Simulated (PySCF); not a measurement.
# Trend along the alkali metals: MCl molecules

HF with triple-zeta basis sets in PySCF, for the lowest determinant that a PBE0 search found; no spin–orbit coupling. De refers to high-spin ground-configuration atoms. A positive dipole means M(−)Cl(+).

| M | basis | reference | state (unpaired electrons) | Re (Å) | ωe (cm⁻¹) | De (eV) | μ (D) |
| --- | --- | --- | --- | --- | --- | --- | --- |
| Na | def2-TZVPP | RHF | singlet (closed shell) | 2.384 | 361 | 3.02 | -9.31 |
| K | def2-TZVPP | RHF | singlet (closed shell) | 2.750 | 267 | 3.19 | -11.00 |
| Rb | x2c-TZVPPall | RHF | singlet (closed shell) | 2.858 | 223 | 3.24 | -11.13 |
| Cs | def2-TZVPP | RHF | singlet (closed shell) | 3.017 | 198 | 3.31 | -11.51 |
| Fr | cc-pVTZ-X2C/cc-pVTZ-DK | RHF | singlet (closed shell) | 3.075 | 188 | 3.21 | -11.36 |

**Question.** By what factor does the well depth vary along the series?

**Answer.** At HF it runs from 3.02 eV (NaCl) to 3.31 eV (CsCl), a factor of 1.10.

The rows differ in basis set, which adds steps of its own.

Down a group the atoms grow and get heavier, so bonds lengthen and wavenumbers fall; this series shows no clear exception.

These are scalar-relativistic numbers at best; spin–orbit coupling would shift them, the dissociation energy most. Where the molecule has an RHF reference, its open-shell atoms are computed with UHF. Hartree–Fock leaves out correlation, which carries a large part of most bond energies and some tenths to 1 eV of ionisation energies.
